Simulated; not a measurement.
Seven cases of atomisation energy with Al to Br (electronic energies, kcal/mol); geometries: B3LYP-D3(BJ)/def2-TZVP. The cases were drawn at random from those of this class that have a high level and all functionals, leaving out states under which another spin lies or may lie. Left out are anions, K, Ca, elements past Kr, ionisation of Li, Na and Mg, pi-pi* triplets of linear molecules and other triplets made from a closed-shell parent. Runs that doubt their state, and full CI more than 15 mEh from coupled cluster, are set aside; a case stays where another high level and all functionals remain. AFQMC serves as high level only in triple zeta or larger, with a steady walk, a bar under 0.8 kcal/mol and agreement with other high levels or trials where they ran; where none ran, an unstable determinant or (outside 3d species) a high T1 diagnostic also bars it, so strongly correlated cases are thinned. No case was kept or dropped by the size of a functional's miss. High levels with a bar over 0.5 kcal/mol are left out too, and the seventh case lies inside the range of the six. Affinities count positive where energy is released, gaps as the second state minus the first. r2SCAN is by the program in def2-TZVPD. High levels: P = CCSD(T)/CBS(cc-pV(Q+d)Z,cc-pV(5+d)Z) + [CCSDT(Q) - CCSD(T)]/cc-pV(D+d)Z + core + X2C; Q = CCSD(T)/CBS(cc-pV(T+d)Z,cc-pV(Q+d)Z) + [CCSDT(Q) - CCSD(T)]/cc-pV(D+d)Z + core + X2C; R = CCSD(T)/CBS(cc-pVTZ,cc-pVQZ) + [CCSDT(Q) - CCSD(T)]/cc-pVDZ; S = CCSD(T)/CBS(cc-pVTZ,cc-pVQZ) + [CCSDT(Q) - CCSD(T)]/cc-pVTZ. Radicals and triplets start from unrestricted determinants; spin-orbit coupling is neglected. Cores are frozen in correlated methods (noble-gas shells, and filled d and f shells in the p block). Rows without X2C or -DK are non-relativistic. CBS(X,Y): correlation extrapolated as X^-3, Hartree-Fock from the larger set (Q,5: extrapolated as (X+1)exp(-9√X)). A bracket is a step between two methods taken in the basis named. Functionals run without relativity, which enters their misses. '+ core + X2C': CCSD(T) terms for core correlation (cc-pwCVTZ, 1s frozen past Ne) and scalar relativity (cc-pVTZ-DK). Where a partner has so few electrons that a lower coupled-cluster level is exact, that level stands in. Spin-orbit terms, left out, reach several kcal/mol for Br and I, and more for heavier atoms. The UHF reference of H4BGeO ([O][BH][GeH3], doublet) is spin-contaminated (<S^2> up to 0.04 over the pure value in the sets run).

```tsv
case	r2SCAN	level	high level
BH2Se2 (SMILES [SeH][B][SeH], doublet)	325.6	R	311.1
CH4ClSi (SMILES [SiH2]([CH2])Cl, doublet)	541.1	Q	538.4
BGeH4 (SMILES [BH2][GeH2], doublet)	392.0	S	382.9
BH3S2 (SMILES B(S)S)	468.2	P	463.4
GeHBrF (SMILES [GeH]([F])[Br], doublet)	254.3	R	251.5
AlO2H5 (SMILES O.[OH][AlH2])	613.1	Q	621.5
H4BGeO (SMILES [O][BH][GeH3], doublet)	528.3	R	withheld
```

Q: Fit a straight line from r2SCAN to the high level over the first six rows by least squares, predict the seventh, and compare with the calculation.

A: Means: r2SCAN 432.38, high level 428.13. Sxx = 90507.8, Sxy = 93974.9, slope 1.0383, intercept -20.81 kcal/mol; residual standard deviation 6.3 kcal/mol. Seventh row: 1.0383·(528.3) -20.81 = 527.7 kcal/mol. The calculation gave 517.2 kcal/mol: the line differs from it by +10.5, r2SCAN itself by +11.1.
